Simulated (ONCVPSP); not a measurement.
# PW91 ONCV dataset for La (Z = 57), scalar-relativistic all-electron reference.

La, optimised norm-conserving Vanderbilt (ONCV), made with ONCVPSP 4.0.1 (PW91, scalar-relativistic). Core [Kr] 4d10, reference 5s2 5p6 5d1 (charge +2). Waves: 5s: rc 2.05 bohr, ncon 4, nbas 7, qcut 5.1 1/bohr, 2 projectors, debl 1.8 Ha; 5p: rc 2.55 bohr, ncon 4, nbas 8, qcut 6.8 1/bohr, 2 projectors, debl 2.7 Ha; 5d: rc 3.40 bohr, ncon 3, nbas 7, qcut 4.7 1/bohr, 1 projector; f scattering state at 0.08 Ha: rc 3.05 bohr, ncon 4, nbas 8, qcut 4 1/bohr, 1 projector. Local part: polynomial inside 1.50 bohr (lpopt 5, dvloc0 0 Ha). Core correction: polynomial model core, fcfact 0.65.

In the s channel the program set the typed energies aside and used -1.897, 0.250 Ha. In the f channel the program set the typed energies aside and used -0.627 Ha.

All-electron outer shells of the reference configuration (PW91, scalar-relativistic, ld1.x):

```tsv
shell	level (eV)	outermost node (bohr)	outermost maximum (bohr)
5p	-34.98	0.83	1.58
5d	-14.75	0.95	2.13
```

Results:

```json
{
 "Cutoffs needed": "11 Ha and 14 Ha (the cutoffs (Ha) at which the residual kinetic energy of the hardest occupied pseudo-wave falls to 1 and 0.1 mHa per electron) The cutoffs count occupied waves only; projector 1 of the f channel, the hardest unoccupied one, needs 29 Ha at the loose tolerance.",
 "Ghost test": "no bound ghost flagged; GHOST(+) flagged for s at 24.5 eV, p at 137.3 eV",
 "Largest excitation error": "+3.2 meV (all-electron minus pseudo) for 5s2 5p6 5d0, out of 4 test configurations",
 "rms error of d²Exc/dni dnj": "3.56 mHa without and 0.45 mHa with the model core"
}
```

Generation and tests took about 6.2 s on one core of a shared server CPU.
